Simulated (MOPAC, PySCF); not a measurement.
H6O2Si3, SMILES `O=[Si](O)[SiH2][SiH3]` (Si–Si–O–H torsion -178°, O–Si–Si–Si torsion -108°), neutral singlet in the gas phase. 

Cartesian coordinates (Å):
```xyz
11

O      2.5131    -0.2452    -2.0371
Si     1.7709    -0.1223    -0.7157
O      2.2193     0.8102     0.5478
Si    -0.2544    -1.1189    -0.1154
Si    -1.9053     0.5475    -0.0502
H      3.0335     1.3208     0.4564
H     -0.5540    -2.1599    -1.1227
H     -0.0801    -1.7387     1.2198
H     -1.5474     1.5397     0.9888
H     -1.9728     1.2180    -1.3690
H     -3.2228    -0.0512     0.2673
```
Charge 0, multiplicity 1.

All levels are single points at this geometry (B3LYP-D3(BJ)/def2-TZVP); Pople sets use spherical d functions. Orbital energies aren't observables, and empty levels follow the basis.

| level | HOMO (eV) | LUMO (eV) | gap (eV) | dipole (D) | vertical IE, Delta-SCF (eV) |
|---|---|---|---|---|---|
| PBE-D3(BJ)/def2-TZVP in PySCF | -6.49 | -2.43 | 4.07 | 3.27 | – |
| ωB97X-D3(BJ)/def2-TZVP in PySCF | -10.30 | 0.36 | 10.67 | 3.57 | 10.03 |
| B3LYP/6-311+G** in PySCF | -7.78 | -1.81 | 5.97 | 3.52 | – |
| B3LYP/LANL2DZ in PySCF | -7.72 | -1.72 | 6.00 | 3.19 | – |
| BP86/6-31G* in PySCF | -6.36 | -2.10 | 4.26 | 2.98 | – |
| M06-2X/6-31G* in PySCF | -9.02 | -0.44 | 8.58 | 3.32 | – |
| PBE/6-31G* in PySCF | -6.26 | -2.03 | 4.23 | 2.97 | 9.36 |
| SVWN5/6-31G* in PySCF | -6.42 | -2.19 | 4.23 | 3.04 | 9.54 |
| HF/3-21G in PySCF | -10.70 | 1.85 | 12.55 | 3.15 | – |
| HF/STO-3G in PySCF | -6.95 | 7.72 | 14.67 | 1.76 | – |
| AM1 in MOPAC | -10.15 | -1.20 | 8.95 | 1.88 | – |
| PM6 in MOPAC | -8.89 | -1.36 | 7.53 | 3.82 | – |
| PM7 in MOPAC | -10.61 | -1.42 | 9.19 | 2.27 | – |
